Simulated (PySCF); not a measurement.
Nuclear quadrupole coupling in `CCCn1ncc([SiH3])n1`

Compound: C₅H₁₁N₃Si.
Z-matrix (Å and degrees, GFN2-xTB geometry), rows numbered from 1:
```
C 
C   1  1.5232
C   2  1.5310  1  111.67
N   3  1.4337  2  110.93  1    67.12
N   4  1.3122  3  122.32  2    72.91
C   5  1.3220  4  104.45  3  -178.77
C   6  1.4049  5  108.78  4     0.02
Si  7  1.8699  6  130.84  5  -179.86
N   4  1.3079  3  122.84  2  -105.70
H   1  1.0875  2  110.63  3   -56.97
H   1  1.0872  2  110.57  3  -177.02
H   1  1.0877  2  110.52  3    62.79
H   2  1.0912  1  109.90  3  -120.62
H   2  1.0916  1  110.03  3   120.36
H   3  1.0933  2  110.00  1  -173.25
H   3  1.0917  2  110.77  1   -51.44
H   6  1.0701  5  121.78  4  -179.79
H   8  1.4663  7  106.67  6     2.26
H   8  1.4640  7  109.49  6  -116.87
H   8  1.4630  7  109.50  6   121.91
```

Field gradients from the PBE0/pcSseg-1 density (PySCF, non-relativistic), principal values in atomic units, ordered |Vxx| ≤ |Vyy| ≤ |Vzz|:

```json
{"atom": "N4", "Vxx": "0.1359", "Vyy": "0.5228", "Vzz": "-0.6586"}
{"atom": "N5", "Vxx": "0.3309", "Vyy": "0.7209", "Vzz": "-1.0517"}
{"atom": "N9", "Vxx": "0.3659", "Vyy": "0.7200", "Vzz": "-1.0859"}
```

Find the asymmetry η = (Vxx − Vyy)/Vzz and the couplings χ = eQV/h (234.96 MHz × Q in barn × V in au), with Q(14N) = 0.02044 b.

```
atom             environment  nucleus     η  χzz (MHz)  χxx (MHz)  χyy (MHz)
  N4   pyrrole-type nitrogen      14N  0.59     -3.163      0.652      2.511
  N5  pyridine-type nitrogen      14N  0.37      -5.05       1.59       3.46
  N9  pyridine-type nitrogen      14N  0.33      -5.22       1.76       3.46
```

What is Vzz at N9 in SI units (1 au = 9.71736 × 10²¹ V/m²)?

-1.0859 au = -10.553 × 10²¹ V/m².

And the gradient at the other heavy atoms, for which no coupling is worked out here?

```csv
atom,environment,Vzz (au),η
C1,methyl carbon,0.066,0.26
C2,chain CH2 carbon,0.090,0.68
C3,sp3 carbon bound to nitrogen,0.353,0.19
C6,aromatic CH next to a ring nitrogen,0.202,0.96
C7,substituted aromatic carbon,-0.216,0.73
Si8,SiH3 silicon,0.180,0.22
```

Were the hydrogens deuterons (Q(2H) = 0.00286 b), χzz would run from 107 kHz (H18) to 233 kHz (H17).

Geometry: GFN2-xTB, one conformer, isolated molecule. GFN2-xTB bond lengths can be off by several hundredths of an ångström, more for odd bonds, and the gradients follow them. These gradients aren't converged with respect to the basis.

Run time: the PBE0/pcSseg-1 NMR shielding run behind this (20 atoms in its input) took 48 s of wall time on one thread of Arm Neoverse V1, with a peak memory of 1 GiB. The host was shared with other jobs, which can slow a run.
